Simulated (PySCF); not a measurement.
What builds the second ionisation energy along the halogens

All values are computed (PySCF 2.14, energy differences of UHF-based or UKS calculations, no spin-orbit coupling). Each column adds one step, in eV (sums use unrounded values): valence MP2, valence CCSD, valence triples, then the next inner shell at CCSD(T) (F 1s, Cl 2s 2p, I 4s 4p 4d, At 5s 5p 5d). References (NIST) marked * lie between the lowest fine-structure levels; the others compare directly ((s) semi-empirical, (t) theoretical).

```csv
element,UHF,+ MP2,+ CCSD,+ (T),+ inner shell,sum,reference
"F [He] 2s2 2p4 → [He] 2s2 2p3 (ANO-RCC-VTZP, spin-free X2C)",33.479,1.184,0.047,0.021,0.009,34.740,34.950
"Cl [Ne] 3s2 3p4 → [Ne] 3s2 3p3 (ANO-RCC-VTZP, spin-free X2C)",22.606,0.757,0.123,0.029,0.001,23.517,23.771
"I [Kr] 4d10 5s2 5p4 → [Kr] 4d10 5s2 5p3 (ANO-RCC-VTZP, spin-free X2C)",17.718,0.637,0.139,0.025,0.126,18.646,18.750
"At [Xe] 4f14 5d10 6s2 6p4 → [Xe] 4f14 5d10 6s2 6p3 (ANO-RCC-VTZP, spin-free X2C)",16.690,0.675,0.136,0.026,0.172,17.701,17.88 ± 0.02 (s) *
```

What remains against the references is mostly basis incompleteness and, for starred values, spin-orbit coupling.

These are valence bases, so the inner-shell step is incomplete.
